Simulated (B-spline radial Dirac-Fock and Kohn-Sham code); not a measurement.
## Ionisation of each subshell: Cm¹²⁺

System: curium as Cm¹²⁺, [Xe] 4f14 5d10 5f2 6s2 6p2; nuclear rms radius 5.8153 fm (A = 247).

These are calculated numbers from a B-spline atomic structure program; the model is Dirac-Fock energy differences between relaxed states, corrected for Breit and QED terms. Electron correlation is not included. Energies are counted from the vacuum level.

All terms are in eV, carry their sign (relaxation lowers the binding energy) and add up to the binding energy; ⟨r⟩ is the mean radius of the orbital in the initial state.

| subshell | −ε (Koopmans) | relaxation | Breit | QED | binding energy | ⟨r⟩ (bohr) |
| --- | --- | --- | --- | --- | --- | --- |
| 1s | 129409.8 | -103.02 | -557.46 | -298.45 | 128450.9 | 0.013 |
| 2s | 24934.8 | -59.36 | -70.77 | -50.77 | 24753.9 | 0.053 |
| 2p1/2 | 24061.6 | -65.55 | -117.22 | -5.04 | 23873.8 | 0.043 |
| 2p3/2 | 19317.5 | -58.55 | -60.42 | -6.86 | 19191.7 | 0.053 |
| 3s | 6625.9 | -31.45 | -14.26 | -11.92 | 6568.3 | 0.138 |
| 3p1/2 | 6228.2 | -33.17 | -24.00 | -1.53 | 6169.5 | 0.129 |
| 3p3/2 | 5112.2 | -29.36 | -11.54 | -1.86 | 5069.4 | 0.148 |
| 3d3/2 | 4492.4 | -33.22 | -10.40 | 0.82 | 4449.6 | 0.128 |
| 3d5/2 | 4273.3 | -31.99 | -6.88 | 0.28 | 4234.7 | 0.134 |
| 4s | 1931.1 | -12.43 | -3.37 | -3.21 | 1912.1 | 0.298 |
| 4p1/2 | 1748.0 | -12.66 | -5.78 | -0.33 | 1729.2 | 0.296 |
| 4p3/2 | 1446.8 | -10.76 | -2.38 | -0.43 | 1433.2 | 0.332 |
| 4d3/2 | 1156.9 | -11.12 | -1.81 | 0.26 | 1144.2 | 0.327 |
| 4d5/2 | 1102.0 | -10.58 | -0.95 | 0.12 | 1090.6 | 0.338 |
| 4f5/2 | 719.4 | -11.58 | -0.10 | 0.24 | 708.0 | 0.324 |
| 4f7/2 | 704.8 | -11.29 | 0.28 | 0.19 | 694.0 | 0.329 |
| 5s | 608.4 | -3.32 | -0.80 | -0.82 | 603.5 | 0.613 |
| 5p1/2 | 531.6 | -3.20 | -1.34 | -0.05 | 527.0 | 0.634 |
| 5p3/2 | 455.4 | -2.51 | -0.48 | -0.08 | 452.3 | 0.705 |
| 5d3/2 | 338.0 | -2.17 | -0.27 | 0.08 | 335.6 | 0.765 |
| 5d5/2 | 326.0 | -1.99 | -0.09 | 0.05 | 323.9 | 0.788 |
| 5f | 199.8 | -1.16 | 0.11 | 0.05 | 198.8 | 0.965 |
| 6s | 236.5 | -0.48 | -0.22 | -0.23 | 235.6 | 1.209 |
| 6p | 197.2 | -0.32 | -0.21 | -0.02 | ? | 1.404 |

Question: Which binding energy belongs in the row of 6p?

Answer: 196.7 eV, the sum of the terms in that row (to rounding).

For the deepest level, K (1s), the Breit terms make up -0.434 % of the binding energy, QED -0.232 % and orbital relaxation -0.080 %.

Spin-orbit splittings: 2p 4682.1 eV, 3p 1100.0 eV, 3d 214.9 eV, 4p 296.0 eV, 4d 53.66 eV, 4f 14.01 eV, 5p 74.76 eV, 5d 11.69 eV.

Going to the tabulated ground configuration of the next ion removes an electron from O6,7 (5f), computed at 198.8 eV. NIST lists 213 ± 11 eV as the ionisation energy of this species (theoretical), +14.18 eV from the computed value. Where a p, d or f shell is open in either ion the computed value averages over both j values and all terms, while the table refers to the lowest levels; that difference holds spin-orbit splitting (largest in heavy or highly charged ions), term energies where several electrons share open shells, and correlation, and it can reach 10 % or more.
